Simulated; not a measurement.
The gradient vanishes at this geometry of GeH6, reached from a start meant as GeH6.

```xyz
7

Ge     0.3053    -0.5288     0.0000
H      1.3069     0.0117     1.1367
H     -0.7962     1.3790     0.3728
H     -0.6634    -1.1262     1.1367
H      1.3069     0.0117    -1.1367
H     -0.7962     1.3790    -0.3728
H     -0.6634    -1.1262    -1.1367
```
Charge 0, spin multiplicity 1.

Problem. A frequency calculation with Hartree-Fock/def2-TZVP, restricted follows. What does it show?

Solution. Saddle of order 2, 1536i, 95i cm⁻¹. Vibrational wavenumbers (cm⁻¹): 1536i, 95i, 347, 365, 392, 887 (the lowest ones). The lowest imaginary mode moves mainly H2, H5, H7, H4. Stepping along it and relaxing lowers the energy by 95.7 kcal/mol: the bonds are kept (pieces GeH4 + H2), in a shape that is tetrahedral, and the point group is then C2 (no bound minimum reached, the pieces drift apart). At the end point: Distances between the pieces and their soft modes are only loosely converged.
